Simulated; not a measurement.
Po3+, 81 electrons, occupied as [Hg] 6d1 (not the ground configuration). Method: scalar-relativistic Kohn-Sham, PBE, spin-polarised, spherical densities, finite nucleus; open shells are filled with parallel spins first (spin-orbit coupling, left out, can overturn this in heavy ions); Fermi nuclear charge, rms radius 5.5628 fm; computed with a radial shooting solver on a logarithmic mesh with Libxc functionals.

Local quantities along the radius. ELF = 1/(1 + alpha^2) is the electron localisation function; alpha = (tau - tau_W)/tau_unif compares the Pauli kinetic energy density with that of the uniform gas (summed over spins); -r V(r) is the screened charge that the Kohn-Sham potential of spin up presents (atomic units); s = |grad rho|/(2 (3 pi^2)^(1/3) rho^(4/3)) is the reduced gradient; r v_xc is r times the local exchange-correlation potential of spin up (hartree bohr). tau is taken from the large components.

| r (bohr) | ELF | alpha | -r V(r) | s | r v_xc |
|---|---|---|---|---|---|
| 0.0005971 | 1.000 | 0.01973 | 83.73 | 1.214 | -0.1277 |
| 0.0008157 | 1.000 | 0.02098 | 83.60 | 1.016 | -0.1404 |
| 0.001114 | 0.999 | 0.02297 | 83.43 | 0.8673 | -0.1588 |
| 0.001522 | 0.999 | 0.02610 | 83.19 | 0.7588 | -0.1847 |
| 0.002063 | 0.999 | 0.03093 | 82.88 | 0.6856 | -0.2182 |
| 0.002819 | 0.998 | 0.03912 | 82.45 | 0.6391 | -0.2611 |
| 0.003851 | 0.997 | 0.05352 | 81.87 | 0.6187 | -0.3119 |
| 0.005261 | 0.993 | 0.08099 | 81.10 | 0.6233 | -0.3680 |
| 0.007187 | 0.981 | 0.1390 | 80.08 | 0.6529 | -0.4246 |
| 0.009818 | 0.929 | 0.2755 | 78.75 | 0.7018 | -0.4738 |
| 0.01341 | 0.730 | 0.6080 | 77.04 | 0.7358 | -0.5090 |
| 0.01818 | 0.415 | 1.188 | 74.90 | 0.6517 | -0.5313 |
| 0.02483 | 0.353 | 1.353 | 72.16 | 0.4015 | -0.5814 |
| 0.03393 | 0.591 | 0.8317 | 68.81 | 0.2802 | -0.7279 |
| 0.04635 | 0.743 | 0.5889 | 64.71 | 0.3650 | -0.8630 |
| 0.06332 | 0.575 | 0.8595 | 59.79 | 0.4757 | -0.9029 |
| 0.08651 | 0.350 | 1.364 | 54.07 | 0.3289 | -0.9146 |
| 0.1182 | 0.605 | 0.8085 | 47.74 | 0.2184 | -1.134 |
| 0.1602 | 0.682 | 0.6832 | 41.02 | 0.4048 | -1.236 |
| 0.2188 | 0.308 | 1.500 | 33.77 | 0.4029 | -1.113 |
| 0.2989 | 0.560 | 0.8858 | 26.67 | 0.1592 | -1.357 |
| 0.4084 | 0.701 | 0.6535 | 20.07 | 0.3901 | -1.486 |
| 0.5579 | 0.370 | 1.304 | 14.64 | 0.5696 | -1.250 |
| 0.7622 | 0.477 | 1.046 | 10.54 | 0.3482 | -1.246 |
| 1.041 | 0.668 | 0.7052 | 7.509 | 0.5088 | -1.284 |
| 1.411 | 0.481 | 1.039 | 5.572 | 0.7981 | -1.094 |
| 1.928 | 0.290 | 1.564 | 4.490 | 1.143 | -0.8698 |
| 2.634 | 0.132 | 2.568 | 3.957 | 1.446 | -0.7188 |
| 3.598 | 0.088 | 3.225 | 3.715 | 1.694 | -0.6456 |
| 4.916 | 0.033 | 5.401 | 3.486 | 3.426 | -0.4760 |
| 6.716 | 0.002 | 20.50 | 3.366 | 10.70 | -0.3657 |
| 9.175 | 0.000 | 237.7 | 3.117 | 55.13 | -0.1173 |

On this mesh the ELF has minima near r = 0.021, 0.087, 0.22, 0.65 bohr, which separate the shells, and maxima near 0.046 (0.74), 0.14 (0.70), 0.35 (0.70), 1.0 (0.67).

Cost: the calculation behind this took 0.39 s on one thread (processor not recorded).
